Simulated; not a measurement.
Consider the redistribution: `[F][InH][SeH]` + `C[O][GeH2][OH]` → `[CH3][In]([F])[SeH]` + `[OH][GeH2][OH]`.

Program: an electronic-structure code. Geometries: PBE0-D4/def2-TZVP. ΔE: electronic, gas phase. CCSD(T)/CBS adds triple-zeta CCSD(T) − MP2 to the extrapolated MP2 energy (def2 sets, frozen cores). Functionals use def2-TZVPP. Elements past krypton have def2 core potentials. For Ge, In, Se outer-core shells are correlated without core-valence functions, which leaves a few kJ/mol of doubt a bond. Scalar relativity is left out up to krypton. One conformer a species, not always the lowest.

```tsv
species	B97M-V energy (Eh)
`[F][InH][SeH]`	-2692.36962
`C[O][GeH2][OH]`	-2268.84554
`[CH3][In]([F])[SeH]`	-2731.70770
`[OH][GeH2][OH]`	-2229.53655
```

Question: Work out ΔE.

Answer: ΔE = (-2731.70770) + (-2229.53655) − (-2692.36962) − (-2268.84554) = -0.02909 Eh = -0.79 eV. CCSD(T)/CBS gives -0.98 eV.

Largest T1 diagnostic among the species: 0.014.

In def2-TZVPP, CCSD(T) changes the Hartree–Fock value by −0.21 eV (the triples alone add −0.02 eV) and MP2 changes it by −0.32 eV. From BLYP to BHLYP (50 % exact exchange), in def2-TZVPP and without D4, ΔE moves by +0.05 eV. At CCSD(T), def2-SVP lies +0.25 eV from the extrapolated value and def2-TZVPP +0.04 eV.

Wall times of runs on species here (5 to 10 atoms): PBE0-D4/def2-TZVPP single point (4 runs), 0.8 to 3.7 s each; PBE0-D4/def2-TZVP vibrational analysis (4 runs), 27 s to 1.9 min each. They ran on 2 to 4 threads of AMD EPYC 7R13 (where recorded). Some hosts were shared, so the times are rough. The program was a development build.
